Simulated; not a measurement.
Saddle point of CH₅ClOSi, closed shell (CH₅ClOSi ([CH3][SiH]([OH])[Cl]) → CH₃ClSi ([CH2][SiH][Cl]) + H₂O (still joined by a long Si–O bond); bonds formed: O2–H4; bonds broken: C3–H4; bonds weakened to dative contacts: Si1–O2), PBE0-D4/def2-TZVP structure:

```csv
atom,x (Å),y (Å),z (Å)
Si1,-0.1336,0.5476,0.5297
O2,1.3419,-0.6256,0.2467
C3,-0.7724,0.2418,-1.0558
H4,0.8404,-0.7351,-0.6642
H5,0.6003,1.7666,0.9185
Cl6,-0.8832,-0.3451,2.2322
H7,1.3706,-1.4494,0.7546
H8,-0.7671,1.0531,-1.7784
H9,-1.5970,-0.4539,-1.1834
```

Energies are electronic, without zero-point energy. Barriers and step energies count from the start structure reached by relaxing down the imaginary mode; all methods use the PBE0-D4 structures, on which another method's saddle can fall below an end. Basis: def2-TZVPP, with def2-QZVPP for the basis limit; cores frozen in the correlated methods. B3LYP uses VWN-RPA correlation. Extrapolation: Hartree–Fock as exp(−7.88 √X), correlation as X^−2.97.

```json
{"method": "SPW92", "barrier (kJ/mol)": "280.2", "step energy (kJ/mol)": "290.0"}
{"method": "PBE-D4", "barrier (kJ/mol)": "294.6", "step energy (kJ/mol)": "292.4"}
{"method": "BLYP-D4", "barrier (kJ/mol)": "304.4", "step energy (kJ/mol)": "295.5"}
{"method": "r2SCAN-D4", "barrier (kJ/mol)": "?", "step energy (kJ/mol)": "314.6"}
{"method": "B97M-V", "barrier (kJ/mol)": "325.0", "step energy (kJ/mol)": "316.2"}
{"method": "PBE0-D4", "barrier (kJ/mol)": "?", "step energy (kJ/mol)": "311.3"}
{"method": "B3LYP-D4", "barrier (kJ/mol)": "321.2", "step energy (kJ/mol)": "311.4"}
{"method": "r2SCAN0-D4", "barrier (kJ/mol)": "329.2", "step energy (kJ/mol)": "324.3"}
{"method": "BHLYP-D4", "barrier (kJ/mol)": "?", "step energy (kJ/mol)": "331.8"}
{"method": "CAM-B3LYP-D4", "barrier (kJ/mol)": "329.7", "step energy (kJ/mol)": "321.3"}
{"method": "wB97X-V", "barrier (kJ/mol)": "332.1", "step energy (kJ/mol)": "323.7"}
{"method": "wB97M-V", "barrier (kJ/mol)": "320.7", "step energy (kJ/mol)": "312.0"}
{"method": "B2PLYP", "barrier (kJ/mol)": "325.9", "step energy (kJ/mol)": "317.2"}
{"method": "PBE-QIDH", "barrier (kJ/mol)": "330.3", "step energy (kJ/mol)": "324.7"}
{"method": "RPA on PBE", "barrier (kJ/mol)": "324.3", "step energy (kJ/mol)": "315.0"}
{"method": "HF", "barrier (kJ/mol)": "381.3", "step energy (kJ/mol)": "356.1"}
{"method": "MP2", "barrier (kJ/mol)": "325.3", "step energy (kJ/mol)": "319.4"}
{"method": "CCSD", "barrier (kJ/mol)": "338.0", "step energy (kJ/mol)": "326.0"}
{"method": "CCSD(T)", "barrier (kJ/mol)": "327.4", "step energy (kJ/mol)": "318.2"}
```

(1) Fill in the withheld barriers. (Judge from chemistry; the value comes from the calculation.)

T1 diagnostic: at most 0.013.

Results:

(1) The calculation gives: r2SCAN-D4 317.3; PBE0-D4 316.1; BHLYP-D4 345.1 kJ/mol. Each is the energy of the saddle less that of the start structure, by the same method.

For comparison, the barrier by CCSD(T) at an estimated basis limit (MP2 extrapolated from triple and quadruple zeta, plus CCSD(T) − MP2 in triple zeta) is 326.8 kJ/mol.

Labels in which every atom is bracketed show which atoms are joined, not bond orders.

For scale, one of the runs: CCSD(T)/def2-TZVPP, 216 basis functions, launched by `dft run in.yaml --threads 4 --pin off --events-out ev --progress --plain --max-ram 9574MiB`. Hardware: 4 CPU threads of an Arm Neoverse V2, shared host. Wall time 59 s; peak host memory 3.1 GiB.
